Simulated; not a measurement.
H2Al, SMILES `[AlH2-]` (charge -1, multiplicity 1).

Z-matrix (Å, degrees):
```
Al
H 1 1.6971
H 1 1.6972 2 93.45
```
Charge -1, spin multiplicity 1.

Give the natural occupations of the active orbitals, the CASSCF energy and the corrected energy for the program with frozen-core SC-NEVPT2@CASSCF(2e,2o)/aug-cc-pVTZ // B3LYP-D3(BJ)/def2-TZVPD.


```yaml
natural_occupations: 1.88, 0.12
CASSCF energy: -243.0548 Ha
corrected_energy: -243.1376 Ha
```
